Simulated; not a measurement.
Computed with an electronic-structure code on PBE0-D4/def2-TZVP structures; ΔE is electronic, products minus reactants. CBS: MP2 limit from def2 TZ/QZ plus the TZ coupled-cluster correction, frozen cores. DFT in def2-TZVPP. B3LYP here is the variant with VWN-RPA as its local correlation; programs differ in this. For Ge outer-core shells are correlated without core-valence functions, which leaves a few kJ/mol of doubt a bond. Scalar relativity is left out up to krypton. One conformer a species, not always the lowest.

Consider the redistribution: `O[SiH2][GeH2][F]` + `B[C](=C)[AlH2]` → `C=[C]([AlH2])[SiH2]O` + `[BH2][GeH2][F]`.

(1) Is it downhill or uphill in electronic energy at CCSD(T)/CBS, and by how much? (Best estimate.)

(2) What do these levels give: PBE-D4, B3LYP-D4, B2PLYP, PBE, r2SCAN, B3LYP, HF/def2-TZVPP, SCS-MP2/def2-TZVPP, MP2/def2-QZVPP, SCS-MP2/def2-QZVPP, HF/CBS(def2), CCSD/CBS(def2)? (Best estimate.)

Largest T1 diagnostic among the species: 0.012.

## Answers

(1) The calculation gave: Uphill: ΔE = +5.2 kcal/mol.

(2) The program gave: PBE-D4 8.0, B3LYP-D4 7.0, B2PLYP 6.5, PBE 8.3, r2SCAN 6.9, B3LYP 7.4, HF/def2-TZVPP 4.6, SCS-MP2/def2-TZVPP 4.7, MP2/def2-QZVPP 5.1, SCS-MP2/def2-QZVPP 4.8, HF/CBS(def2) 4.6, CCSD/CBS(def2) 4.8 kcal/mol.

From PBE to PBE0 (25 % exact exchange), in def2-TZVPP and without D4, ΔE moves by −1.0 kcal/mol.

Wall-clock times of runs on species here (7 to 12 atoms): PBE-D4/def2-TZVPP single point (4 runs), 1.9 to 3.5 s each; PBE0-D4/def2-TZVP vibrational analysis (3 runs), 64 s to 2.9 min each. They ran on 2 to 4 threads of Arm Neoverse V1 (where recorded). Some hosts were shared, so the times are rough. The program was a development build.
